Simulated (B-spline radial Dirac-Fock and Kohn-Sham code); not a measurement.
## What relativity does to the binding energies of Cf³⁵⁺

System: Cf³⁵⁺ in the configuration 1s2 2s2 2p6 3s2 3p6 3d10 4s2 4p6 4d10 4f14 5s2 5p1.

Both columns are ΔSCF binding energies of the configuration average from a radial B-spline solver: non-relativistic Hartree-Fock with a point nucleus, and Dirac-Fock with a finite nucleus and the Coulomb interaction alone, averaged over the two j levels with weights 2j+1.

| shell | Hartree-Fock (eV) | Dirac-Fock (eV) | shift (eV) | shift (%) |
| --- | --- | --- | --- | --- |
| 1s | 116326.5 | 137027.9 | +20701.40 | +17.80 |
| 2s | 21504.8 | 27306.8 | +5801.92 | +26.98 |
| 2p | 20860.8 | 22887.3 | +2026.43 | +9.71 |
| 3s | 6395.7 | 7921.9 | +1526.20 | +23.86 |
| 3p | 6077.7 | 6677.3 | +599.67 | +9.87 |
| 3d | 5492.5 | 5478.8 | -13.67 | -0.25 |
| 4s | 2461.4 | 2907.4 | +446.01 | +18.12 |
| 4p | 2308.4 | 2484.7 | +176.25 | +7.64 |
| 4d | 2027.6 | 2030.8 | +3.15 | +0.16 |
| 4f | 1639.2 | 1602.8 | -36.40 | -2.22 |
| 5s | 1229.3 | 1380.5 | +151.26 | +12.30 |
| 5p | 1168.3 | 1229.3 | +61.06 | +5.23 |

Relativity binds 1s, 2s, 2p, 3s, 3p, 4s, 4p, 4d, 5s, 5p more strongly, among those listed most of all 2s in relative terms, and 3d, 4f more weakly, because the contracted s and p shells screen the nucleus better.

Values without a named source are computed, but for edge energies of neutral atoms, which are taken from tables.
